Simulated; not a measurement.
The numbers below are computed, except where a source is named.
Rg6+, 105 electrons, occupied as [Hg] 5f14 6p5 6d6 (not the ground configuration).

Code: a radial shooting solver on a logarithmic mesh with Libxc functionals. Model: scalar-relativistic Kohn-Sham, PBE, spin-polarised, spherical densities, finite nucleus; open shells are filled with parallel spins first (spin-orbit coupling, left out, can overturn this in heavy ions); Fermi nuclear charge, rms radius 6.05 fm (estimated from 0.836 A^(1/3) + 0.57 fm).

Energy parts (eV):
total: -1245482.57
kinetic: 1635240.22
electron-nucleus: -3299249.38
Hartree: 436705.35
exchange-correlation: -18178.76

Orbitals (lengths in bohr, moments of r in powers of bohr; r(90%) holds 90 % of the orbital's charge):
1s up: occ. 1; eigenvalue (eV) -187564.3; <1/r> 182.7; r(90%) 0.0190; <r^4> 6.596e-08; <r^2> 0.0001453
1s down: occ. 1; eigenvalue (eV) -187564.2; <1/r> 182.7; r(90%) 0.0190; <r^4> 6.596e-08; <r^2> 0.0001453
2s up: occ. 1; eigenvalue (eV) -38070.73; <1/r> 43.15; r(90%) 0.0663; <r^4> 8.078e-06; <r^2> 0.002114
2s down: occ. 1; eigenvalue (eV) -38070.49; <1/r> 43.15; r(90%) 0.0663; <r^4> 8.078e-06; <r^2> 0.002114
2p up: occ. 3; eigenvalue (eV) -28815.97; <1/r> 30.99; r(90%) 0.0692; <r^4> 9.642e-06; <r^2> 0.002181
2p down: occ. 3; eigenvalue (eV) -28815.71; <1/r> 30.99; r(90%) 0.0692; <r^4> 9.642e-06; <r^2> 0.002181
3s up: occ. 1; eigenvalue (eV) -10230.96; <1/r> 15.41; r(90%) 0.161; <r^4> 0.0002874; <r^2> 0.01374
3s down: occ. 1; eigenvalue (eV) -10230.83; <1/r> 15.41; r(90%) 0.161; <r^4> 0.0002874; <r^2> 0.01374
3p up: occ. 3; eigenvalue (eV) -7758.456; <1/r> 12.12; r(90%) 0.178; <r^4> 0.0004212; <r^2> 0.01639
3p down: occ. 3; eigenvalue (eV) -7758.324; <1/r> 12.12; r(90%) 0.178; <r^4> 0.0004212; <r^2> 0.01639
3d up: occ. 5; eigenvalue (eV) -6226.286; <1/r> 10.92; r(90%) 0.169; <r^4> 0.0003394; <r^2> 0.01399
3d down: occ. 5; eigenvalue (eV) -6226.093; <1/r> 10.92; r(90%) 0.169; <r^4> 0.0003394; <r^2> 0.01399
4s up: occ. 1; eigenvalue (eV) -2959.103; <1/r> 6.740; r(90%) 0.333; <r^4> 0.005374; <r^2> 0.06143
4s down: occ. 1; eigenvalue (eV) -2958.861; <1/r> 6.739; r(90%) 0.333; <r^4> 0.005374; <r^2> 0.06143
4p up: occ. 3; eigenvalue (eV) -2158.744; <1/r> 5.503; r(90%) 0.376; <r^4> 0.008654; <r^2> 0.07743
4p down: occ. 3; eigenvalue (eV) -2158.521; <1/r> 5.503; r(90%) 0.376; <r^4> 0.008653; <r^2> 0.07743
4d up: occ. 5; eigenvalue (eV) -1575.595; <1/r> 4.924; r(90%) 0.397; <r^4> 0.01054; <r^2> 0.08354
4d down: occ. 5; eigenvalue (eV) -1575.338; <1/r> 4.924; r(90%) 0.397; <r^4> 0.01054; <r^2> 0.08353
4f up: occ. 7; eigenvalue (eV) -1029.980; <1/r> 4.566; r(90%) 0.390; <r^4> 0.009654; <r^2> 0.07575
4f down: occ. 7; eigenvalue (eV) -1029.733; <1/r> 4.566; r(90%) 0.390; <r^4> 0.009650; <r^2> 0.07574
5s up: occ. 1; eigenvalue (eV) -815.5469; <1/r> 3.187; r(90%) 0.648; <r^4> 0.07844; <r^2> 0.2379
5s down: occ. 1; eigenvalue (eV) -814.9936; <1/r> 3.187; r(90%) 0.648; <r^4> 0.07846; <r^2> 0.2380
5p up: occ. 3; eigenvalue (eV) -550.1037; <1/r> 2.613; r(90%) 0.754; <r^4> 0.1427; <r^2> 0.3186
5p down: occ. 3; eigenvalue (eV) -549.6226; <1/r> 2.613; r(90%) 0.754; <r^4> 0.1425; <r^2> 0.3186
5d up: occ. 5; eigenvalue (eV) -338.9022; <1/r> 2.229; r(90%) 0.868; <r^4> 0.2470; <r^2> 0.4108
5d down: occ. 5; eigenvalue (eV) -338.3829; <1/r> 2.230; r(90%) 0.866; <r^4> 0.2452; <r^2> 0.4097
5f up: occ. 7; eigenvalue (eV) -145.4183; <1/r> 1.786; r(90%) 1.09; <r^4> 0.6218; <r^2> 0.6119
5f down: occ. 7; eigenvalue (eV) -144.4160; <1/r> 1.796; r(90%) 1.08; <r^4> 0.5991; <r^2> 0.6027
6s up: occ. 1; eigenvalue (eV) -207.7498; <1/r> 1.444; r(90%) 1.33; <r^4> 1.371; <r^2> 0.9929
6s down: occ. 1; eigenvalue (eV) -205.5241; <1/r> 1.456; r(90%) 1.32; <r^4> 1.337; <r^2> 0.9806
6p up: occ. 3; eigenvalue (eV) -136.3740; <1/r> 1.129; r(90%) 1.64; <r^4> 3.186; <r^2> 1.504
6p down: occ. 2; eigenvalue (eV) -132.8371; <1/r> 1.139; r(90%) 1.63; <r^4> 3.139; <r^2> 1.489
6d up: occ. 5; eigenvalue (eV) -80.4029; <1/r> 0.8537; r(90%) 2.15; <r^4> 9.154; <r^2> 2.507
6d down: occ. 1; eigenvalue (eV) -76.4004; <1/r> 0.8500; r(90%) 2.18; <r^4> 9.606; <r^2> 2.552

The highest occupied level is 6d down at -76.400 eV. Summed over all electrons, <r^2> = 42.31 bohr^2, which gives a Langevin (diamagnetic) susceptibility term of -33.5 x 10^-6 cm^3/mol. The spin density at the nucleus is -271.1 e/bohr^3 (1s -13.2, 2s -12.7, 3s 11.5, 4s 13.0, 5s 5.6, 6s -275.3). The density falls to 0.001 e/bohr^3 at r = 3.08 bohr. Spin moment in Bohr magnetons: 5. The electron density at the nucleus is 3.697e+07 e/bohr^3 (large components only).

The run behind this needed 0.45 s on one thread (processor not recorded).
